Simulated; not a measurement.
Results of a calculation; reference values are marked as such.
Ge III, configuration [Ar] 3d10 4s1 4d1 (not the ground configuration).

Code: a radial shooting solver on a logarithmic mesh with Libxc functionals. Model: scalar-relativistic Kohn-Sham, OLYP, spin-polarised, spherical densities, finite nucleus; open shells are filled with parallel spins first; Fermi nuclear charge, rms radius 4.0742 fm.

Energy parts (hartree):
total: -2098.15612
kinetic: 2136.23709
electron-nucleus: -5030.04339
Hartree: 875.52799
exchange-correlation: -79.87781

Orbitals (lengths in bohr, moments of r in powers of bohr; <r^-3> diverges for s and p1/2):
1s up: occ. 1; eigenvalue (hartree) -403.7007; <r^2> 0.002974; <r^4> 0.00002276
1s down: occ. 1; eigenvalue (hartree) -403.6976; <r^2> 0.002974; <r^4> 0.00002276
2s up: occ. 1; eigenvalue (hartree) -51.38569; <r^2> 0.05201; <r^4> 0.004687
2s down: occ. 1; eigenvalue (hartree) -51.38270; <r^2> 0.05200; <r^4> 0.004687
2p up: occ. 3; eigenvalue (hartree) -45.03261; <r^2> 0.04133; <r^-3> 994.7; <r^4> 0.003437
2p down: occ. 3; eigenvalue (hartree) -45.02971; <r^2> 0.04133; <r^-3> 994.7; <r^4> 0.003436
3s up: occ. 1; eigenvalue (hartree) -7.13452; <r^2> 0.4488; <r^4> 0.3245
3s down: occ. 1; eigenvalue (hartree) -7.13044; <r^2> 0.4483; <r^4> 0.3231
3p up: occ. 3; eigenvalue (hartree) -5.19067; <r^2> 0.4911; <r^-3> 134.6; <r^4> 0.4178
3p down: occ. 3; eigenvalue (hartree) -5.18567; <r^2> 0.4897; <r^-3> 134.7; <r^4> 0.4141
3d up: occ. 5; eigenvalue (hartree) -2.01092; <r^2> 0.6682; <r^-3> 14.37; <r^4> 1.057
3d down: occ. 5; eigenvalue (hartree) -2.00105; <r^2> 0.6587; <r^-3> 14.46; <r^4> 1.023
4s up: occ. 1; eigenvalue (hartree) -1.21162; <r^2> 4.098; <r^4> 25.89
4s down: occ. 0; eigenvalue (hartree) -1.17181; <r^2> 4.170; <r^4> 26.69
4d up: occ. 1; eigenvalue (hartree) -0.40818; <r^2> 13.40; <r^-3> 0.7104; <r^4> 293.3

The highest occupied level is 4d up at -11.107 eV. The configuration is held as typed, so some empty levels lie below it. The spin density at the nucleus is 22.79 e/bohr^3 (1s 0.15, 2s 0.03, 3s 0.00, 4s 22.61). Spin moment in Bohr magnetons: 2.

Cost: the calculation behind this took 0.23 s of wall time on one thread (processor not recorded).
